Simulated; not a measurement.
Values are calculated unless marked as measured or tabulated.
All-electron atom: O5+ in [He] 2s1.

Code: a radial shooting solver on a logarithmic mesh with Libxc functionals. Model: scalar-relativistic Kohn-Sham, Wu-Cohen GGA, spin-polarised, spherical densities, point nucleus; open shells are filled with parallel spins first.

Energy parts (eV):
part                     energy
total                 -1744.466
kinetic                1745.676
electron-nucleus      -3696.252
Hartree                 349.460
exchange-correlation   -143.351

Orbitals (lengths in bohr, moments of r in powers of bohr; <r^-3> diverges for s and p1/2; r(max) is where P^2 peaks; r(90%) holds 90 % of the orbital's charge):
[
 {"orbital": "1s up", "occ.": "1", "eigenvalue (eV)": "-654.8931", "<r^4>": "0.007280", "r(max)": "0.1289", "r(90%)": "0.355", "<r^-3>": "-"},
 {"orbital": "1s down", "occ.": "1", "eigenvalue (eV)": "-653.2315", "<r^4>": "0.007216", "r(max)": "0.1291", "r(90%)": "0.354", "<r^-3>": "-"},
 {"orbital": "2s up", "occ.": "1", "eigenvalue (eV)": "-128.1285", "<r^4>": "1.433", "r(max)": "0.7604", "r(90%)": "1.36", "<r^-3>": "-"}
]

The highest occupied level is 2s up at -128.13 eV. Summed over all electrons, <r^2> = 1.032 bohr^2, which gives a Langevin (diamagnetic) susceptibility term of -0.817 x 10^-6 cm^3/mol.

The run behind this needed 0.06 s (wall time) on one thread (processor not recorded).
